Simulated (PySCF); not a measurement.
Compound: [RuCp(CO)2(NH3)]+, C₇H₈NO₂Ru (charge +1 and singlet state).
Cartesian coordinates in Å at the PBE0-D3(BJ)/def2-SVP level; atoms count from 1:
```xyz
19
C7H8NO2Ru angstrom
Ru     0.060    0.209   -0.402
C      0.813    1.101    1.465
C      1.348   -0.229    1.380
C      0.270   -1.142    1.377
C     -0.954   -0.392    1.497
C     -0.608    0.981    1.580
H      1.387    2.025    1.525
H      2.405   -0.488    1.312
H      0.355   -2.228    1.329
H     -1.960   -0.803    1.576
H     -1.308    1.810    1.690
C      1.559    0.423   -1.530
O      2.503    0.580   -2.145
C     -0.845    1.598   -1.300
O     -1.383    2.478   -1.783
N     -0.807   -1.279   -1.699
H     -1.780   -1.469   -1.458
H     -0.310   -2.169   -1.644
H     -0.805   -1.013   -2.686
```

The closed-shell ground state was solved at several levels (PySCF, density fitting, gas phase). Atoms past krypton carry effective core potentials; spin–orbit coupling is left out.

| level | basis functions | HOMO (eV) | LUMO (eV) | gap (eV) |
| --- | --- | --- | --- | --- |
| PBE0/pcSseg-1 (def2-TZVP on Ru) | 250 | -11.42 | -5.65 | 5.77 |
| CAM-B3LYP/def2-SVPD | 304 | -12.66 | -4.52 | 8.14 |

(1) Estimate the row for wB97X-D/pcSseg-1 (def2-TZVP on Ru), a basis of 250 functions; the other rows only guide the guess.

(2) Over all these levels, which gives the widest orbital gap and which the narrowest?

## Answers

(1) HOMO -13.19 eV, LUMO -3.84 eV, gap 9.35 eV.

(2) wB97X-D/pcSseg-1 (def2-TZVP on Ru) (range-separated hybrid) has the widest, 9.35 eV, and PBE0/pcSseg-1 (def2-TZVP on Ru) (global hybrid, 25 % exact exchange) the narrowest, 5.77 eV. The two share the basis. From the narrowest to the widest the HOMO moves by -1.77 eV and the LUMO by +1.81 eV.

Wall-clock times with 19 atoms in the input: PBE0/pcSseg-1 Ru:def2-TZVP NMR shielding, 95 s; wB97X-D/pcSseg-1 Ru:def2-TZVP NMR shielding, 99 s; TDDFT CAM-B3LYP/def2-SVPD, 3.5 min. They ran on one thread of Arm Neoverse V1. Each time covers all that its run computed. The hosts were shared, so the times are rough.
